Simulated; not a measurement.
Species: Sn. Configuration: [Kr] 4d9.5 5s2 5p2.5 (fractional occupations, a model configuration). Method: scalar-relativistic Kohn-Sham, XLYP, spin-unpolarised, spherical densities, finite nucleus; Fermi nuclear charge, rms radius 4.6519 fm; computed with a radial shooting solver on a logarithmic mesh with Libxc functionals.

Radial electron density D(r) = 4 pi r^2 rho(r):

| r (bohr) | D(r) (e/bohr) |
|---|---|
| 0.001159 | 2.031 |
| 0.001558 | 3.386 |
| 0.002095 | 5.568 |
| 0.002817 | 8.986 |
| 0.003787 | 14.15 |
| 0.005051 | 21.31 |
| 0.006791 | 31.07 |
| 0.00913 | 42.71 |
| 0.01227 | 54.33 |
| 0.0165 | 62.60 |
| 0.02201 | 64.29 |
| 0.02959 | 59.75 |
| 0.03979 | 55.77 |
| 0.05349 | 61.94 |
| 0.07192 | 76.78 |
| 0.09592 | 82.05 |
| 0.129 | 67.96 |
| 0.1734 | 56.89 |
| 0.2331 | 65.57 |
| 0.3109 | 62.63 |
| 0.418 | 34.90 |
| 0.562 | 20.41 |
| 0.7556 | 23.36 |
| 1.016 | 18.00 |
| 1.355 | 8.563 |
| 1.822 | 3.837 |
| 2.449 | 2.204 |
| 3.293 | 1.121 |
| 4.427 | 0.3944 |
| 5.905 | 0.09266 |
| 7.939 | 0.01185 |
| 10.67 | 0.0006269 |

D(r) has 4 maxima, at r = 0.0203, 0.0900, 0.263, 0.774 bohr, and minima at 0.0398, 0.172, 0.571 bohr, inside which lie 1.99, 11.12, 29.00 electrons.

Cost: the calculation behind this took 0.18 s on one thread (processor not recorded).
